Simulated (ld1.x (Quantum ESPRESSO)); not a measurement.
LDA (PZ) ultrasoft dataset for uranium (U), fully relativistic all-electron reference.

ld1.x (Quantum ESPRESSO) 7.5 input, shortened:

```
&input
   title='U', zed=92., rel=2, dft='PZ', iswitch=3,
   config='[Rn] 5f3 6d1 7s1.75 7p0.25', rel_dist='average'
 /
 &inputp
   pseudotype=3, tm=.true., lloc=-2, rcloc=1.25,
   nlcc=.true.
 /
8
6S  1  0   2.00   0.00  2.05  2.30  0.0
7S  2  0   1.75   0.00  2.05  2.30  0.0
6P  2  1   6.00   0.00  2.35  2.65  0.0
7P  3  1   0.25   0.00  2.35  2.65  0.0
6D  3  2   1.00   0.00  4.00  4.65  0.0
6D  3  2   0.00   0.70  4.00  4.65  0.0
5F  4  3   3.00   0.00  1.00  1.25  0.0
5F  4  3   0.00   0.40  1.00  1.25  0.0
 &test
   configts(1)='5f3 6s2 6p6 6d1 7s1.75 7p0.25'
 /
```

Open shells are filled in proportion to 2j + 1 (rel_dist='average').

**Question.** Is a potential produced?

**Answer.** No. ld1.x (Quantum ESPRESSO) 7.5 stopped with "run_pseudo: Errors in PS-KS equation": the pseudo-atom solver did not find the valence states with the expected number of nodes, which is the usual sign of a ghost state. Before that it printed "Warning: n=2, l=1 expected 0 nodes, found 1".

The calculation behind this lasted 4.3 s of wall time on one thread (processor not recorded).
